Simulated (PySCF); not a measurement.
C6H12OSi.
Numbering: `[CH2:1]=[CH:2][O:3][SiH2:4][CH:5]1[CH2:6][CH2:7][CH2:8]1` (hydrogens: H9, H10 on C1; H11 on C2; H12, H13 on Si4; H14 on C5; H15, H16 on C6; H17, H18 on C7; H19, H20 on C8)

Level: PBE0/pcSseg-1 and CAM-B3LYP/def2-SVPD in PySCF, non-relativistic, on one gas-phase PBE0-D3(BJ)/def2-SVP geometry that isn't relaxed in the solvent. The solvent is an IEF-PCM continuum (van der Waals radii × 1.2). Only the electrostatic response of the medium enters.

Gas phase at PBE0/pcSseg-1: HOMO -6.80 eV, LUMO 0.76 eV, dipole 1.07 D.

Task: What does the continuum do to the energy, the frontier levels and the dipole at PBE0/pcSseg-1 in chloroform and methanol?

Result: 
```tsv
solvent	ε	E(solvent) − E(gas) (kcal/mol)	polarisation term (kcal/mol)	distortion of the solute (kcal/mol)	HOMO (eV)	LUMO (eV)	dipole (D)
chloroform	4.711	-1.97	-2.08	0.11	-6.89	0.70	1.23
methanol	32.61	-2.74	-2.96	0.22	-6.94	0.66	1.29
```

The polarisation term is half the interaction of the solute with the surface charges that it induces; the rest is the cost of distorting the solute's density. The sum is the electrostatic part of solvation alone. From chloroform to methanol the lowering changes by a factor 1.39, Onsager's factor (ε − 1)/(2ε + 1) by 1.34 and ε itself by 6.9.

Task: Which radius a makes the point-dipole formula ΔE = −[(ε − 1)/(2ε + 1)]·μ²/a³ give the value in methanol, with the gas-phase dipole?

Result: μ = 0.420 au and |ΔE| = 0.00436 Eh give a = 1.42 Å; the farthest nucleus lies 4.83 Å from the centroid of the nuclei, so such a sphere wouldn't even hold the nuclei. The formula assumes a rigid point dipole at the centre of a sphere.

Task: Which Hirshfeld charges (PBE0/pcSseg-1) respond most in chloroform (means over atoms taken as equivalent)?

Result: 
```tsv
atoms	environment	gas (e)	solvent (e)	change
O3	silyl ether oxygen	-0.199	-0.205	-0.006
C1	terminal =CH2 carbon	-0.152	-0.157	-0.005
C2	vinylic carbon bearing oxygen	+0.030	+0.026	-0.004
H11	vinylic hydrogen	+0.052	+0.056	+0.004
H10	vinylic hydrogen	+0.045	+0.048	+0.003
H9	vinylic hydrogen	+0.039	+0.041	+0.002
```

Task: How do the nuclear quadrupole coupling constants eQVzz/h respond in chloroform?

Result: 
```json
{"nucleus": "17O at O3", "Q (barn)": "-0.0256", "gas (MHz)": "-9.45", "solvent (MHz)": "-9.39", "η gas": "0.14", "η solvent": "0.13"}
```

Gas phase at CAM-B3LYP/def2-SVPD: HOMO -8.18 eV, LUMO 1.29 eV, dipole 1.05 D.

Task: What does the continuum do to the energy, the frontier levels and the dipole at CAM-B3LYP/def2-SVPD in chloroform?

Result: 
| solvent | ε | E(solvent) − E(gas) (kcal/mol) | polarisation term (kcal/mol) | distortion of the solute (kcal/mol) | HOMO (eV) | LUMO (eV) | dipole (D) |
| --- | --- | --- | --- | --- | --- | --- | --- |
| chloroform | 4.711 | -1.80 | -1.92 | 0.12 | -8.25 | 1.39 | 1.23 |

The atom shares or the degeneracy of the LUMO differ from the gas phase in chloroform, so that column needn't follow one orbital.

Task: How does the static polarisability (CAM-B3LYP/def2-SVPD, frozen core, with the continuum's full static response) change?

Result: 
```csv
medium,isotropic (au),principal values (au),⟨r²⟩ of the electrons (bohr²)
gas,98.9,"83.5, 92.5, 120.5",1577.2
chloroform,121.6,"105.9, 116.6, 142.4",1576.5
```

The isotropic value in chloroform is 1.23 times the gas-phase one; no cavity-field correction is applied. ⟨r²⟩ is taken about the centre of nuclear charge.

The values belong to the conformer `[CH2:1]=[CH:2][O:3][SiH2:4][CH:5]1[CH2:6][CH2:7][CH2:8]1`: C1–C2–O3–Si4 -1°, C2–O3–Si4–C5 180°, O3–Si4–C5–C6 164°.

Wall times with 20 atoms in the input: PBE0/pcSseg-1 NMR shielding (3 runs), 56 to 60 s each; TDDFT CAM-B3LYP/def2-SVPD (2 runs), 1.9 to 4.1 min each. They ran on one thread of Arm Neoverse N1. This isn't a like-for-like benchmark. The hosts were shared with other jobs, which can slow a run.
